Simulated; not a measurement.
`C=C[CH2][AlH][Cl]` + `N[SiH3]` → `[SiH3][NH][AlH][Cl]` + `C=CC` at 298.15 K and 1 bar (ligand exchange at the Al–C bond).

Gas-phase electronic energies from the program, PBE0-D4/def2-TZVP geometries. CCSD(T)/CBS is the MP2 limit (def2-TZVPP, def2-QZVPP) plus CCSD(T) − MP2 in def2-TZVPP, frozen cores. This one scheme is used for every species. Each species was taken in one conformer, which may not be the lowest.

| species | CCSD(T)/CBS energy (Eh) | H − E (kJ/mol) | S (J/(mol·K)) |
| --- | --- | --- | --- |
| `C=C[CH2][AlH][Cl]` | -819.61045 | 226.5 | 342.3 |
| `N[SiH3]` | -346.80422 | 145.6 | 264.3 |
| `[SiH3][NH][AlH][Cl]` | -1048.70845 | 151.8 | 352.3 |
| `C=CC` | -117.74610 | 222.5 | 264.5 |

H − E and S are ideal-gas, rigid-rotor, harmonic terms from PBE0-D4/def2-TZVP, for one conformer and one mirror image of each species. 1 Eh = 2625.50 kJ/mol, R = 8.31446 J/(mol·K).

By hand: ΔE, ΔH, ΔS and ΔG.

ΔE = (-1048.70845) + (-117.74610) − (-819.61045) − (-346.80422) = -0.03988 Eh = -104.7 kJ/mol. Δ(H − E) = 151.8 + 222.5 − 226.5 − 145.6 = 2.2, so ΔH = -102.5 kJ/mol. ΔS = 352.3 + 264.5 − 342.3 − 264.3 = 10.2 J/(mol·K). ΔG = -102.5 − 298.15 × (10.2)/1000 = -105.5 kJ/mol.

By hand: the equilibrium constant, and the temperature at which ΔG would vanish if ΔH and ΔS stayed fixed.

log₁₀ K = −ΔG/(RT ln 10) = 18.5. ΔH and −TΔS have one sign here, so there is no such temperature.

The number of gas molecules stays the same, so ΔS is small and ΔH decides. A doubt of 5 kJ/mol in ΔE shifts log₁₀ K by 0.9 here. Other conformers and mirror images would add mixing entropy, several J/(mol·K) or more a flexible species. Modes under 60 cm⁻¹, often nearly free rotors, make the harmonic entropy too high. These are equilibria of isolated gas molecules and say nothing of rates. Largest T1 diagnostic: 0.011 (customary marks: 0.02 for closed shells, 0.045 for open ones).

ΔS is within the doubt of such terms, so its sign, and with it that verdict, could turn.

Wall-clock times of runs on species here (7 to 11 atoms): PBE0-D4/def2-TZVPP single point (4 runs), 0.6 to 5.5 s each on 2 to 4 threads; MP2/def2-QZVPP single point (3 runs), 7.5 to 30 s each on 2 to 4 threads; PBE0-D4/def2-TZVP relaxation (4 runs), 4 to 67 s each on 2 to 4 threads; CCSD(T)/def2-QZVPP single point, 49 s on 4 threads; CCSD(T)/def2-TZVPP single point (4 runs), 3.6 s to 2.1 min each on 2 to 4 threads; PBE0-D4/def2-TZVP vibrational analysis (4 runs), 15 s to 3.2 min each on 2 to 4 threads. They ran on various AMD EPYC and Arm Neoverse processors (where recorded). Some hosts were shared, and the program was a development build.
